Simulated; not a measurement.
Cost and result up the ladder for SiMeF3 (CH3F3Si) (8 atoms). The state is a singlet with charge 0. Geometry: PBE0-D4/def2-SVP.

```xyz
8

C     0.862   -0.498   -0.028
F    -1.797   -0.297    0.978
F    -1.395    0.534   -1.429
F    -0.535    1.913    0.572
Si   -0.723    0.417    0.023
H     1.575    0.003   -0.700
H     0.704   -1.523   -0.392
H     1.310   -0.550    0.975
```

The program on 2 threads of AMD EPYC 9R45 on a shared host. Times are rough, and most runs start from the orbitals of an earlier one. PBE0-D4/def2-TZVP serves as the yardstick here, not as an exact answer. Differences are given only for rows in sets of like size (and for xTB, whose basis is part of the method), since another set adds its own error. Binding counts from free atoms at the same level (C triplet, F doublet, Si triplet, H doublet; other spins of the atoms weren't run), without zero-point energy or a counterpoise term.

LC-ωPBE has ω = 0.4 bohr⁻¹. HSE06 is defined as in plane-wave codes, on full-range PBE exchange. Correlated methods freeze 9 core orbitals. The rows differ in basis, and correlated rows in double-zeta sets carry the largest basis error.

Correlated methods converge slowly with the basis, most of all in double-zeta sets.

```tsv
level	functions	wall time	binding energy per atom (eV)	difference from PBE0-D4/def2-TZVP (eV)
HF/STO-3G	32	0.1 s	3.18	–
PBE-D4/def2-SVP	89	0.5 s	4.43	–
PBE0-D4/def2-SVP	89	0.65 s	4.32	–
revPBE-D4/def2-TZVP	179	0.9 s	4.34	-0.03
PBE-D4/def2-TZVP (with forces)	179	1.1 s	4.46	0.09
LC-ωPBE/def2-TZVP	179	1.2 s	4.41	0.04
MP2/def2-TZVP	179	1.2 s	4.43	0.06
PBE0-D4/def2-TZVP	179	1.3 s	4.37	0.00
HSE06-D4/def2-TZVP	179	1.3 s	4.37	0.00
r2SCAN-D4/def2-TZVP	179	1.7 s	4.42	0.05
CCSD(T)/def2-SVP	89	2.4 s	4.12	–
```
